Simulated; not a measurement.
`COB(N)Br` + H₂ → `COBBr` + NH₃  (hydrogenolysis of a B–N bond)

Gas-phase electronic energies from the program, PBE0-D4/def2-TZVP geometries. CCSD(T)/CBS adds triple-zeta CCSD(T) − MP2 to the extrapolated MP2 energy (def2 sets, frozen cores). This one scheme is used for every species. Functionals use def2-TZVPP. For Br outer-core shells are correlated without core-valence functions, which leaves a few kJ/mol of doubt a bond. Scalar relativity is left out up to krypton. Each species was taken in one conformer, which may not be the lowest.

`COB(N)Br`:

Cartesian coordinates in Å:
```
C 1.195 -0.882 -0.843
O 0.547 -0.348 0.291
B -0.572 0.408 0.244
N -1.145 0.896 1.417
Br -1.433 0.850 -1.455
H 0.531 -1.546 -1.402
H 1.540 -0.089 -1.510
H 2.055 -1.450 -0.487
H -0.745 0.701 2.319
H -1.974 1.460 1.426
```

H₂:

Z-matrix (Å, degrees):
```
H
H 1 0.746
```

`COBBr`:

```xyz
8

C     1.019   -0.188   -0.491
O     0.212    0.216    0.602
B    -1.117    0.205    0.537
Br   -2.105    0.774    2.081
H     1.638   -1.028   -0.174
H     0.409   -0.484   -1.348
H     1.665    0.645   -0.772
H    -1.721   -0.140   -0.434
```

NH₃:

```xyz
4

N     0.140   -0.110    0.218
H     0.462    0.824   -0.003
H     0.251   -0.668   -0.619
H    -0.853   -0.046    0.404
```

```tsv
level	ΔE (kJ/mol)
r2SCAN-D4	92.8
ωB97X-V	87.0
ωB97M-V	89.8
PBE	81.4
r2SCAN	91.3
MP2/def2-TZVPP	91.3
CCSD(T)/def2-TZVPP	84.4
SCS-MP2/def2-QZVPP	85.9
```

**Question.** What does CCSD(T)/CBS give? (An estimate is asked.)

**Answer.** The program gave: +85.9 kJ/mol. The listed levels differ from it by 6.9, 1.1, 3.9, -4.5, 5.4, 5.4, -1.5, 0.0 kJ/mol.

Largest T1 diagnostic among the species: 0.011.

The D4 term adds +10.2 kJ/mol with B3LYP and +5.3 kJ/mol with PBE0; it sums over pairs of atoms, weighted by their polarisabilities, and B3LYP, whose exchange is more repulsive, gets the larger term. In def2-TZVPP, CCSD(T) changes the Hartree–Fock value by +10.6 kJ/mol (the triples alone add +2.7 kJ/mol) and MP2 changes it by +17.5 kJ/mol.

B3LYP here is the variant with VWN-RPA as its local correlation; programs differ in this.

CCSD(T)/CBS has its own doubt, a few kJ/mol and more with outer-core shells, so smaller differences from it don't rank the levels.

Wall times of runs on species here (2 to 10 atoms): PBE0-D4/def2-TZVPP single point (4 runs), 0.05 to 4.9 s each on 2 threads; r2SCAN-D4/def2-TZVPP single point (4 runs), 0.2 to 7.5 s each on 2 threads; wB97X-V/def2-TZVPP single point (4 runs), 0.15 to 11 s each on 2 threads; wB97M-V/def2-TZVPP single point (4 runs), 0.15 to 15 s each on 2 threads; MP2/def2-QZVPP single point (2 runs), 3.5 to 9 s each on 2 threads, plus one NVIDIA H100 GPU for one of the runs; PBE0-D4/def2-TZVP vibrational analysis (3 runs), 0.15 to 51 s each on 2 threads. The processor was AMD EPYC 7R13 (where recorded). Some hosts and some GPUs were shared with other jobs. The program was a development build.
